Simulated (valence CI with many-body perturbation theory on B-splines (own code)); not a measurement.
Values are calculated unless marked as measured or tabulated.
## Hyperfine factors and g values of Mc XXXIII

Method: valence CI with perturbative core correlation (CI+MBPT): five valence electrons over a frozen Dirac-Fock core [Xe] 4f14 5d10, radial functions for each j: 7 s, 7 p, 7 d, 7 f, 4 g, 2 h, with the one-electron correlation potential Σ1, the two-electron term Σ2, the three-electron term Σ3, Breit, model QED; selected CI, second order for the rest (own B-spline code, finite nucleus).

The last digits are not significant, and no measured levels were compared; by estimate large intervals hold to a few tenths of a per cent, small ones and those within an open d or f shell to about a per cent. Core correlation moves these levels by up to 19000 cm⁻¹, and in measured spectra 5 to 20 % of such shifts remained as error; rates that hang on mixing are uncertain with them. Among the levels kept, up to 370 cm⁻¹ of a level comes from second order outside the variational space, and about a tenth of that is noise between levels of different J, which matters for small intervals. The start configuration was taken from a lighter ion of the sequence.

A/g_I is the dipole constant over the nuclear g factor μ/I (μ in nuclear magnetons, uniformly magnetised nucleus), B/Q the quadrupole constant per barn. Both hold the static response of the core; the bare values leave it out. Large factors of s and p1/2 electrons are usually good to 5 to 10 %; those of open d and f shells near neutrality can be off by tens of per cent, and small factors of p3/2, d and f electrons come from cancelling terms and can be off by a factor of two or in sign, in half-filled shells by more. B is blank for J = 1/2, where it vanishes, and for nearly pure S terms. Energies count from the lowest level.

Levels are named by their leading jj configuration (3d3/2^4 stands for four electrons in 3d with j = 3/2), which in mixed levels can hold well under half, so a name can repeat and another be missing. Letters in brackets count levels of one name in rising energy.

```csv
Level,E (eV),g,A/g_I (MHz),A/g_I bare,B/Q (MHz/b),B/Q bare
(5f5/2^5) J=5/2,0.000,0.744,8570,7010,-8790,-6680
(5f5/2^4 5f7/2) J=7/2 [a],8.018,0.971,4700,4930,-7240,-5570
(5f5/2^4 5f7/2) J=5/2 [a],8.684,0.916,5570,5770,-5420,-3820
(5f5/2^4 5f7/2) J=3/2 [a],9.111,0.847,6570,6750,-2780,-1800
(5f5/2^4 6s) J=7/2,9.140,0.605,-273000,-261000,-5970,-4540
(5f5/2^4 5f7/2) J=1/2,10.034,-0.096,22600,14900,,
(5f5/2^4 5f7/2) J=15/2,10.839,0.992,4250,5190,2770,1240
(5f5/2^4 5f7/2) J=9/2 [a],10.848,1.008,4000,4930,-3540,-2890
(5f5/2^4 6s) J=9/2,10.925,0.940,258000,247000,-6720,-5140
(5f5/2^4 5f7/2) J=11/2 [a],11.605,1.005,4010,5050,-516,-733
(5f5/2^4 5f7/2) J=13/2,12.019,0.996,4170,5150,-227,-723
(5f5/2^4 6s) J=3/2,12.385,0.582,-481000,-458000,4230,3310
(5f5/2^4 5f7/2) J=7/2 [b],12.428,1.085,2720,4400,529,262
(5f5/2^4 6s) J=5/2,13.045,1.145,485000,464000,5600,4370
(5f5/2^4 5f7/2) J=9/2 [b],13.724,1.092,2550,4460,6390,4460
(5f5/2^4 5f7/2) J=5/2 [b],14.512,1.266,-160,3230,1380,741
(5f5/2^4 5f7/2) J=11/2 [b],15.209,1.113,2280,4550,12000,8330
(5f5/2^4 5f7/2) J=3/2 [b],15.628,1.525,-5010,92.0,5130,3520
(5f5/2^3 5f7/2^2) J=9/2 [a],17.977,1.023,3840,4290,-5610,-4240
(5f5/2^3 5f7/2 6s) J=11/2 [a],18.194,1.043,157000,150000,-3740,-3030
(5f5/2^3 5f7/2 6s) J=9/2 [a],18.282,0.920,-93800,-88600,-4340,-3380
(5f5/2^3 5f7/2^2) J=5/2 [a],18.313,0.913,5570,5860,-6180,-4450
(5f5/2^4 6s) J=1/2,18.552,2.427,2390000,2280000,,
(5f5/2^3 5f7/2^2) J=3/2 [a],18.997,0.752,8190,6800,225,22.3
(5f5/2^3 5f7/2^2) J=11/2 [a],19.095,1.043,3430,4400,-4030,-3130
(5f5/2^3 5f7/2^2) J=15/2 [a],19.102,1.063,3040,4570,-1010,-1380
(5f5/2^3 5f7/2^2) J=7/2 [a],19.204,1.042,3570,4050,130,105
(5f5/2^3 5f7/2 6s) J=1/2,19.253,-0.376,-821000,-785000,,
(5f5/2^3 5f7/2^2) J=1/2,19.338,0.226,16900,14400,,
(5f5/2^3 5f7/2 6s) J=7/2 [a],19.528,0.927,-136000,-128000,-6270,-4680
(5f5/2^3 5f7/2^2) J=13/2 [a],19.543,1.053,3230,4530,-2840,-2430
(5f5/2^3 5f7/2 6s) J=3/2,20.033,0.769,37400,35700,-4000,-2830
(5f5/2^3 5f7/2^2) J=17/2 [a],20.093,1.020,3810,4770,6030,4020
(5f5/2^4 5f7/2) J=7/2 [c],20.264,1.252,-159,3270,10700,7380
(5f5/2^3 5f7/2 6s) J=5/2 [a],20.414,0.896,-63700,-59800,-4990,-3530
(5f5/2^3 5f7/2 6s) J=13/2,20.462,1.025,53700,52400,2280,1340
(5f5/2^3 5f7/2^2) J=5/2 [b],20.514,1.149,1860,3230,874,727
(5f5/2^3 5f7/2^2) J=7/2 [b],20.721,1.034,3480,5030,199,72.0
(5f5/2^3 5f7/2^2) J=9/2 [b],20.899,1.087,2720,4040,5330,3650
(5f5/2^3 5f7/2 6s) J=9/2 [b],20.952,1.010,167000,160000,-6690,-4960
```

Run time: a run of the calculation behind this took 28 min of wall time on one thread of Arm Neoverse V1. The host was shared with other jobs.
